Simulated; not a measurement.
GeH2Me(NHMe) (C₂H₉GeN). The state is a singlet with charge 0. Geometry PBE-D4/def2-SVP, basis def2-TZVP.

Cartesian coordinates in Å:
```
C -0.620 1.905 -1.076
C 0.662 -1.574 1.386
Ge -0.076 0.032 -0.877
N 0.200 -0.269 0.936
H 1.290 -0.259 -1.561
H -1.154 -0.910 -1.520
H -0.736 2.162 -2.147
H 0.142 2.571 -0.627
H -1.590 2.084 -0.571
H -0.578 0.075 1.509
H -0.075 -2.411 1.286
H 1.564 -1.871 0.808
H 0.971 -1.534 2.453
```

```tsv
run	HOMO (eV)	LUMO (eV)
A	-7.90	1.75
B	-8.84	2.44
C	-5.40	0.49
D	-9.25	3.02
E	-6.50	0.88
F	-5.13	0.04
```

LC-ωPBE has ω = 0.4 bohr⁻¹.

Problem. The runs used CAM-B3LYP, LC-ωPBE, PBE, PBE0, r2SCAN, ωB97M-V. Estimate which is which.

Solution. A CAM-B3LYP (range-separated); B ωB97M-V (range-separated); C r2SCAN (0 % exact exchange); D LC-ωPBE (range-separated); E PBE0 (25 % exact exchange); F PBE (0 % exact exchange). Exact exchange lowers occupied and raises empty levels; among semilocal functionals meta-GGAs tend to open the gap a little, and such runs are hard to tell apart. The gap grows from 5.17 eV (PBE) to 12.28 eV (LC-ωPBE).

Time and hardware: 6 timed runs behind this (inputs of 13 atoms) needed 3.8 to 12 s of wall time each (median 4.7 s), on 2 threads of Intel Xeon Platinum 8259CL. The hosts were shared, and the program was a development build.
